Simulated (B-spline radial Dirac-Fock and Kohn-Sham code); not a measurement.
# Radiative decay of the L1 hole in Fr

System: neutral francium in the configuration 1s2 2s2 2p6 3s2 3p6 3d10 4s2 4p6 4d10 4f14 5s2 5p6 5d10 6s2 6p6 7s1.

Input of the calculation (task.json; shells as n, l, electrons):

```json
{"items": [{
  "Z": 87,
  "q": 0,
  "cfg": [[1, 0, 2], [2, 0, 2], [2, 1, 6], [3, 0, 2], [3, 1, 6], [3, 2, 10], [4, 0, 2], [4, 1, 6], [4, 2, 10], [4, 3, 14], [5, 0, 2], [5, 1, 6], [5, 2, 10], [6, 0, 2], [6, 1, 6], [7, 0, 1]],
  "A": 223,
  "rrms": 5.6951,
  "do": ["binding", "quiet", "decay"],
  "holes": ["K", "L1", "L2", "L3", "M1", "M2", "M3", "M4", "M5", "N1", "N2", "N3", "N4", "N5", "N6", "N7"]
}]}
```

Launch: `python xray_run.py task.json out`

These are calculated numbers from a B-spline atomic structure program; the model is independent-particle radiative and Coulomb Auger rates from relativistic LDA hole-state orbitals, with Dirac-Fock energies.

| line | multipole | energy (eV) | width (meV) | share (%) | tabulated share (%) |
| --- | --- | --- | --- | --- | --- |
| L1-L2 | E1 | 739.8 | 0.261 | 0.0141 | – |
| L1-L3 | E1 | 3615.0 | 75.9 | 4.11 | 4.09 |
| Lβ4 | E1 | 14318.1 | 630 | 34.1 | 34.2 |
| Lβ3 | E1 | 14976.7 | 623 | 33.8 | 33.7 |
| L1-M4 | E2 | 15508.4 | 26.0 | 1.41 | 1.40 |
| L1-M5 | E2 | 15643.6 | 38.7 | 2.10 | 2.10 |
| Lγ2 | E1 | 17631.0 | 166 | 8.99 | 9.05 |
| Lγ3 | E1 | 17799.0 | 183 | 9.91 | 9.93 |
| L1-N4 | E2 | 18037.0 | 4.10 | 0.222 | 0.227 |
| L1-N5 | E2 | 18068.2 | 6.54 | 0.354 | 0.362 |
| L1-O2 | E1 | 18459.5 | 37.3 | 2.02 | 2.01 |
| Lγ4 | E1 | 18495.1 | 41.3 | 2.24 | 2.21 |
| L1-O4 | E2 | 18579.1 | 0.645 | 0.0349 | – |
| L1-O5 | E2 | 18584.1 | 1.03 | 0.0561 | – |
| L1-P2 | E1 | 18627.6 | 5.66 | 0.306 | – |
| L1-P3 | E1 | 18632.5 | 5.86 | 0.317 | – |

The listed lines hold 100.0 % of the radiative rate. The radiative width is 1.85 eV in the length form and 1.86 eV in the velocity form; the two differ because the transition energies are not eigenvalue differences of the potential that gave the orbitals. Tabulated shares: Scofield radiative rates as tabulated in xraylib 4.2.
